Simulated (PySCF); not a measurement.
CH8ClNSi2, SMILES C[Si@@H](Cl)N[SiH3].

Geometry: PBE-D3(BJ)/def2-SVP. The structure was generated by enumeration; whether it is a known compound was not checked. Other conformers were not sampled.

Two levels are set side by side: PBE/def2-TZVP (PySCF) and M06-2X/def2-TZVP (PySCF). Same geometry, gas phase. Differences are taken from unrounded values.

| quantity | M06-2X |
|---|---|
| orbital gap (eV) | 9.92 |
| highest occupied level (eV) | -9.12 |
| lowest empty level (eV) | 0.80 |
| dipole moment (D) | 1.90 |
| mean polarisability (bohr³) | 81.1 |

### Question
What does PBE give, and how far is it from M06-2X? (The exact figures need the calculation; the answer reports its results.)

### Answer

```
quantity                       PBE  PBE minus M06-2X
---------------------------  -----  ----------------
orbital gap (eV)              5.70             -4.22
highest occupied level (eV)  -6.46              2.66
lowest empty level (eV)      -0.76             -1.56
dipole moment (D)             1.77             -0.13
mean polarisability (bohr³)   85.5               4.5
```

PBE's occupied levels lie high since its potential decays too fast outside the molecule; exact exchange lowers them and widens the gap. Loosely held outer electrons make PBE densities more polarisable. Differences between two approximate levels are no errors against the true value.

Rough cost on one machine, each run with all the roots and properties that it gave: M06-2X against PBE about 3 times.
